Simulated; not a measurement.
CH7BClNSi (`BC[SiH](N)Cl`). Total charge 0; spin multiplicity 1. The structure was optimised at the PBE0-D4/def2-TZVP level. It is one conformer, not always the lowest.

```xyz
12

B     0.046    0.134   -2.076
C    -0.137    0.762   -0.681
Si    0.284   -0.502    0.630
N    -0.097    0.128    2.166
Cl   -0.735   -2.253    0.164
H     1.143    0.032   -2.548
H    -0.886   -0.293   -2.691
H    -1.157    1.096   -0.467
H     0.576    1.566   -0.466
H     1.714   -0.876    0.640
H     0.248   -0.337    2.991
H    -0.998    0.544    2.338
```

Task: What is the dipole moment at PBE/def2-TZVPP? (Best estimate.)

Result: the program gave: 2.75 D, with components (-0.25, 1.73, 2.13) D in this frame, pointing from negative to positive charge.

Task: And with r2SCAN, B3LYP, ωB97M-V? (Best estimate.)

Result: Computed: r2SCAN 2.74 D, B3LYP 2.65 D, ωB97M-V 2.65 D.

Task: Give the Mulliken charges with PBE, ωB97M-V, r2SCAN in def2-TZVPP. (An estimate is asked.)

Result: Computed: 
| atom | PBE | ωB97M-V | r2SCAN |
| --- | --- | --- | --- |
| B1 | -0.09 | -0.19 | -0.03 |
| C2 | -0.22 | -0.32 | -0.23 |
| Si3 | 0.42 | 0.47 | 0.55 |
| N4 | -0.38 | -0.36 | -0.45 |
| Cl5 | -0.24 | -0.23 | -0.27 |
| H6 | 0.02 | 0.08 | 0.01 |
| H7 | 0.03 | 0.08 | 0.01 |
| H8 | 0.10 | 0.12 | 0.08 |
| H9 | 0.12 | 0.14 | 0.10 |
| H10 | -0.06 | -0.03 | -0.08 |
| H11 | 0.15 | 0.12 | 0.16 |
| H12 | 0.15 | 0.12 | 0.15 |

B3LYP here is the variant with VWN-RPA as its local correlation; programs differ in this.

Wall times of runs on this molecule (12 atoms): PBE0-D4/def2-TZVPP single point, 3.2 s; wB97M-V/def2-TZVPP single point, 12 s; PBE0-D4/def2-TZVP relaxation, 72 s. They ran on 4 threads of Arm Neoverse V2. The hosts were shared, so the times are rough. The program was a development build.
